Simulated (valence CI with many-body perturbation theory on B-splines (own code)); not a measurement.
# Level structure of Ra XVII

Computed by configuration interaction combined with many-body perturbation theory (CI+MBPT): four valence electrons over a frozen Dirac-Fock core [Xe] 4f14, radial functions for each j: 7 s, 7 p, 8 d, 6 f, 4 g, 1 h, with the one-electron correlation potential Σ1 (screened to all orders), the two-electron term Σ2, the three-electron term Σ3, Breit, model QED; selected single and double excitations, second order for the rest, scaled by the run's own slope (own B-spline code, finite nucleus).

No measured levels were compared; by estimate terms of the open shell hold to 2 to 4 % of their energy, and close levels can change places. Excitations out of the core, of the other parity, are not computed and may begin above about 65.9 eV (a cautious bound); beyond it only levels of the ground parity were kept, without lifetimes.

Levels 1 to 45 of 72, with energies above the lowest level, (5d3/2^4) J=0. "Leading %" is the weight of the configuration and term that name the level; weights of strongly mixed levels are sums over their largest components and can fall short. In the jj column 3d3/2^4 stands for four electrons in 3d with j = 3/2. Lifetimes count E1, E2, E3, M1 and M2 decay at the calculated energies, and are blank where another channel may lead or the interval is too uncertain; long ones can be off by a factor of two.

```csv
No.,Configuration,Term,J,E (cm⁻¹),Leading %,Lifetime,Second component,Leading jj
1,5d4,3P,0,0,56,,34 % 5d4 5D,5d3/2^4 (96 %)
2,5d4,5D,1,42217,66,472 μs,34 % 5d4 3P,5d3/2^3 5d5/2 (96 %)
3,5d4,5D,2,60799,56,5.86 ms,12 % 5d4 3D,5d3/2^3 5d5/2 (79 %)
4,5d4,3F,4,62518,30,,23 % 5d4 3H,5d3/2^3 5d5/2 (96 %)
5,5d4,5D,3,67289,34,152 ms,26 % 5d4 3F,5d3/2^3 5d5/2 (84 %)
6,5d4,5D,0,99838,61,131 μs,20 % 5d4 1S,5d3/2^2 5d5/2^2 (94 %)
7,5d4,5D,2,104050,34,220 μs,26 % 5d4 3F,5d3/2^2 5d5/2^2 (82 %)
8,5d4,5D,4,104240,41,447 μs,40 % 5d4 3H,5d3/2^2 5d5/2^2 (94 %)
9,5d4,5D,3,106670,43,411 μs,42 % 5d4 3G,5d3/2^2 5d5/2^2 (83 %)
10,5d4,3H,5,114440,69,765 μs,31 % 5d4 3G,5d3/2^2 5d5/2^2 (99 %)
11,5d4,3P,1,118350,48,305 μs,34 % 5d4 3D,5d3/2^2 5d5/2^2 (91 %)
12,5d4,3H,6,120090,52,492 ms,47 % 5d4 1I,5d3/2^2 5d5/2^2 (98 %)
13,5d4,3F,3,126350,43,503 μs,30 % 5d4 3D,5d3/2^2 5d5/2^2 (93 %)
14,5d4,3G,4,126480,58,1.64 ms,36 % 5d4 1G,5d3/2^2 5d5/2^2 (96 %)
15,5d4,3D,2,127780,35,1.22 ms,30 % 5d4 3F,5d3/2^2 5d5/2^2 (94 %)
16,5d4,3F,2,146680,44,201 μs,30 % 5d4 3P,5d3/2^2 5d5/2^2 (90 %)
17,5d4,3F,4,150110,58,419 μs,20 % 5d4 5D,5d3/2^2 5d5/2^2 (70 %)
18,5d4,3F,3,165130,46,136 μs,21 % 5d4 5D,5d3/2 5d5/2^3 (93 %)
19,5d4,1G,4,166540,33,180 μs,26 % 5d4 3F,5d3/2 5d5/2^3 (68 %)
20,5d4,3P,2,168100,45,1.55 ms,28 % 5d4 1D,5d3/2^2 5d5/2^2 (83 %)
21,5d4,3D,1,172590,60,102 μs,25 % 5d4 3P,5d3/2 5d5/2^3 (93 %)
22,5d4,3G,5,173820,69,289 μs,31 % 5d4 3H,5d3/2 5d5/2^3 (99 %)
23,5d4,1I,6,176240,52,319 μs,47 % 5d4 3H,5d3/2 5d5/2^3 (98 %)
24,5d4,3P,0,181550,59,240 μs,40 % 5d4 1S,5d3/2 5d5/2^3 (59 %)
25,5d4,3F,2,186350,53,150 μs,37 % 5d4 3P,5d3/2 5d5/2^3 (84 %)
26,5d4,1F,3,189300,38,211 μs,34 % 5d4 3D,5d3/2 5d5/2^3 (96 %)
27,5d4,1S,0,207280,69,336 μs,27 % 5d4 3P,5d3/2^2 5d5/2^2 (50 %)
28,5d4,3P,1,209320,92,162 μs,6 % 5d4 3D,5d3/2 5d5/2^3 (97 %)
29,5d4,3F,3,209440,67,259 μs,30 % 5d4 1F,5d3/2 5d5/2^3 (99 %)
30,5d4,1G,4,212940,73,173 μs,19 % 5d4 3F,5d3/2 5d5/2^3 (92 %)
31,5d4,1D,2,216970,64,207 μs,26 % 5d4 3P,5d3/2 5d5/2^3 (70 %)
32,5d4,3F,4,235520,50,92.7 μs,21 % 5d4 1G,5d5/2^4 (93 %)
33,5d4,1D,2,253240,47,90.4 μs,22 % 5d4 3D,5d5/2^4 (78 %)
34,5d4,1S,0,293110,60,61.3 μs,38 % 5d4 3P,5d5/2^4 (80 %)
35,5d3 6s,5F,1,676790,60,,31 % 5d3 6s 3D,5d3/2^3 6s (91 %)
36,5d3 6s,5F,2,682470,33,,23 % 5d3 6s 3D,5d3/2^3 6s (93 %)
37,5d3 6s,5F,3,723010,74,,11 % 5d3 6s 3D,5d3/2^2 5d5/2 6s (95 %)
38,5d3 6s,5F,2,726060,53,,15 % 5d3 6s 3F,5d3/2^2 5d5/2 6s (92 %)
39,5d3 6s,5P,1,734850,46,,35 % 5d3 6s 3P,5d3/2^2 5d5/2 6s (95 %)
40,5d3 6s,3F,2,736550,44,,33 % 5d3 6s 5P,5d3/2^2 5d5/2 6s (99 %)
41,5d3 6s,5F,4,736900,44,,36 % 5d3 6s 3G,5d3/2^2 5d5/2 6s (89 %)
42,5d3 6s,3G,5,740970,43,,22 % 5d3 6s 3H,5d3/2^2 5d5/2 6s (94 %)
43,5d3 6s,3G,3,744040,50,,40 % 5d3 6s 3F,5d3/2^2 5d5/2 6s (95 %)
44,5d3 6s,3P,1,745580,35,,32 % 5d3 6s 1P,5d3/2^2 5d5/2 6s (93 %)
45,5d3 6s,3H,4,746740,42,,34 % 5d3 6s 1G,5d3/2^2 5d5/2 6s (97 %)
```

The ionisation energy to 5d3 4F_3/2 of the next ion comes out as 357.56 eV (NIST: 356 ± 3 eV (theoretical)). All 72 levels together are meant to be complete up to 531760 cm⁻¹.

Cost: the run behind this took 6 min of wall time on one thread of Intel Xeon at 2.3 GHz. The host was shared with other jobs.
